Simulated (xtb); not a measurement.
CH₂ (SMILES [CH2]), triplet, at a GFN2-xTB geometry.

The xtb input:
```
$ xtb mol.xyz --gfn 1 --uhf 2 --etemp 3000 --json

# file mol.xyz
3

C     -0.00086561     0.10089553     0.01170220
H     -0.97847113    -0.31231328    -0.02467531
H      0.98366479    -0.29305989    -0.04553788
```

### Question
Estimate the dipole moment that GFN1-xTB run with xtb 6.7.1 returns for this input.

### Answer
0.58 D

### Question
What is the computed partial charges in atom order (GFN1-xTB)?

### Answer
C1 -0.10, H2 0.05, H3 0.05

### Question
Give the total energy (a free energy at this electronic temperature) at the level GFN1-xTB.

### Answer
-2.974577 Ha
